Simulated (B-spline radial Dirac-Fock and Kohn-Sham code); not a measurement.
The computed values come from a radial finite-basis atomic code: relaxed Dirac-Fock hole states (ΔSCF) with Breit and QED corrections and a finite nucleus. The model has no electron correlation.

**Question.** Identify the element and charge state from the binding energies below (tabulated ground configuration; the least bound level is included).

```csv
level,binding energy (eV)
2p1/2,14261.3
3p1/2,4605.8
3p3/2,4260.2
3d3/2,3843.3
3d5/2,3769.5
4s,2223.5
4p3/2,1996.5
```

**Answer.** Os⁴⁰⁺: Z = 76 with 36 electrons, [Ar] 3d10 4s2 4p6.

**Question.** An atom or ion in its tabulated ground configuration has these computed binding energies (the last is its least bound level). Which is it?

```tsv
level	binding energy (eV)
L1	37840.1
M1	12935.4
M3	10412.5
M4	9720.7
N1	6014.8
N3	5103.6
N4,5	4718.0
```

**Answer.** Bh⁶⁶⁺: Z = 107 with 41 electrons, [Kr] 4d5.

**Question.** An atom or ion in its tabulated ground configuration has these computed binding energies (the last is its least bound level). Which is it?

```csv
level,binding energy (eV)
K,133341.1
L1,31716.7
L2,30953.1
L3,26391.4
M1,12835.8
"M2,3",11769.9
```

**Answer.** Am⁸²⁺: Z = 95 with 13 electrons, [Ne] 3s2 3p1. The hydrogen-like estimate √(E/Ry) = 99.0 for the K level lies 4.0 above Z (screening lowers it, relativity raises it); the outermost level, at 11769.9 eV, points to the charge.
